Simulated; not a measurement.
Relaxation of C2H8AlBr (12 atoms, charge 0, multiplicity 1), to a largest force component of 0.03 eV/Å in at most 50 steps.

Computed with an electronic-structure code, RKS BLYP-D4/def2-SVP.

```xyz
12
Properties=species:S:1:pos:R:3:forces:R:3
Al 0.031 -0.141 -0.096 0.04 0.12 -0.48
H 0.034 -0.221 1.480 -0.02 0.06 0.55
C 1.774 -0.120 -1.015 0.01 0.03 -0.01
H 2.119 -1.146 -1.279 -0.04 0.01 0.02
H 1.724 0.451 -1.967 0.01 -0.01 0.00
H 2.569 0.332 -0.385 -0.02 -0.01 -0.01
C -1.724 -0.089 -0.985 -0.03 0.00 -0.02
H -2.377 -0.941 -0.696 0.03 0.00 0.02
H -2.259 0.832 -0.663 -0.01 -0.01 -0.02
H -1.662 -0.070 -2.093 0.01 0.01 0.01
Br -0.034 3.060 1.561 0.00 -1.04 0.17
H -0.027 1.584 1.912 0.01 0.84 -0.24
```

Question: Where does it end, and by what steps?

Answer: The run converged. The force dipped under the threshold on the way, but the program's further checks kept it going. After 20 steps the energy has fallen by 1.450 eV; Br11 moved furthest, 1.27 Å. Parted: Al1–H2 (1.58 → 2.57 Å), Br11–H12 (1.52 → 3.16 Å). Joined: Al1–Br11 (3.61 → 2.31 Å), H2–H12 (1.86 → 0.77 Å).

```
step  energy less start (eV)  largest force component (eV/Å)  accepted
   0                  0.0000                           1.037       yes
   1                 -0.0673                           0.247       yes
   2                 -0.0785                           0.309       yes
   3                 -0.1016                           0.307       yes
   4                 -0.1283                           0.303       yes
   5                 -0.1816                           1.058       yes
   6                 -0.3233                           2.343       yes
   7                 -0.8395                           0.883       yes
   8                 -1.0284                           3.653       yes
   9                 -1.2952                           0.535       yes
  10                 -1.3745                           0.556       yes
  11                 -1.4168                           0.380       yes
  12                 -1.4355                           0.400       yes
  13                 -1.3994                           0.442        no
  14                 -1.4475                           0.041       yes
  15                 -1.4478                           0.088       yes
  16                 -1.4491                           0.041       yes
  17                 -1.4493                           0.008       yes
  18                 -1.4495                           0.030       yes
  19                 -1.4497                           0.042       yes
  20                 -1.4498                           0.025       yes
```

```xyz
12
Properties=species:S:1:pos:R:3
Al 0.027 0.872 -0.486
H -0.021 -0.379 1.759
C 1.757 0.036 -0.884
H 1.699 -1.074 -0.875
H 2.101 0.335 -1.899
H 2.547 0.352 -0.172
C -1.732 0.110 -0.906
H -1.740 -0.997 -0.813
H -2.535 0.523 -0.261
H -2.008 0.347 -1.959
Br 0.073 3.045 0.300
H -0.003 0.360 1.971
```

Whether the end is a true minimum wasn't checked by a vibrational analysis.

Time of the run: 28 s on 4 threads of Arm Neoverse V2 (shared host), peak memory 0.17 GiB.
